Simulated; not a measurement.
Co3+, configuration [Ar] 3d5.5 4f0.5 (fractional occupations, a model configuration). Calculated with a radial shooting solver on a logarithmic mesh with Libxc functionals: non-relativistic Kohn-Sham, OLYP, spin-polarised, spherical densities, point nucleus; open shells are filled with parallel spins first.

Normalised radial functions P(r) = r R(r), r in bohr:

```
   r/bohr * 3s up, o 4f up (the largest magnitude, 1.27, reaches the edge; | marks zero, & curves that meet)
 0.002865                             o *
 0.003283                             o *
 0.003791                             o *
 0.004378                             o  *
 0.005056                             o  *
 0.005839                             o  *
 0.006744                             o   *
 0.007788                             o   *
 0.008923                             o    *
  0.01031                             o    *
   0.0119                             o     *
  0.01374                             o     *
  0.01587                             o      *
  0.01833                             o      *
  0.02117                             o       *
  0.02426                             o       *
  0.02801                             o       *
  0.03235                             o       *
  0.03736                             o       *
  0.04315                             o      *
  0.04983                             o     *
  0.05755                             o   *
  0.06593                             o *
  0.07614                             &
  0.08794                          *  o
   0.1016                       *     o
   0.1173                    *        o
   0.1355                 *           o
   0.1564               *             o
   0.1792               *             o
    0.207               *             o
    0.239                  *          o
   0.2761                       *     o
   0.3188                             &
   0.3682                             o      *
   0.4252                             o              *
   0.4872                             o                    *
   0.5626                             o                        *
   0.6498                             o                          *
   0.7504                             |o                        *
   0.8667                             |o                     *
    1.001                             |o                 *
    1.156                             | o           *
    1.324                             | o       *
    1.529                             |  o  *
    1.766                             |  *o
     2.04                             | *  o
    2.356                             |*    o
    2.721                             *       o
    3.142                             *        o
      3.6                             *         o
    4.157                             *          o
    4.801                             *          o
    5.545                             *        o
    6.404                             *      o
    7.396                             *    o
    8.541                             *  o
    9.785                             * o
     11.3                             *o
    13.05                             &
    15.07                             &
```

3s up: eigenvalue -148.21 eV, 2 radial nodes at r = 0.0746, 0.317 bohr, <r> = 0.771 bohr, 90 % of the charge inside 1.15 bohr. 4f up: eigenvalue -10.748 eV, 0 radial nodes, <r> = 4.70 bohr, 90 % of the charge inside 6.81 bohr.

Time and hardware: the run behind this took 0.15 s (wall time) on one thread (processor not recorded).
